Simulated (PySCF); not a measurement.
C$_{2}$H$_{4}$Si$_{2}$ (charge 0, multiplicity 1)

The numbers are results of B3LYP-D3(BJ)/def2-TZVP (PySCF), not measurements. In this run the bonds changed from the drawn structure C=C1[SiH]=[SiH]1: the two hydrogens on silicon (H7 and H8, not listed below) each moved to bridge both Si atoms. The values are for this doubly H-bridged structure.

```yaml
HOMO: -6.14 eV
dipole_moment: 0.48 D
LUMO: -2.36 eV
HOMO–LUMO gap: 3.78 eV
total_energy: -657.5931 Ha
cost: very roughly 40 core-seconds
```

Bond lengths (Å): C1–C2 1.327, C1–H5 1.088, C1–H6 1.088, C2–Si3 1.878, C2–Si4 1.878, Si3–Si4 2.458. Bond angles (°): C2–C1–H5 122.4, C2–C1–H6 122.4, H5–C1–H6 115.2, C1–C2–Si3 139.1, C1–C2–Si4 139.1, Si3–C2–Si4 81.7, C2–Si3–Si4 49.1, C2–Si4–Si3 49.1.
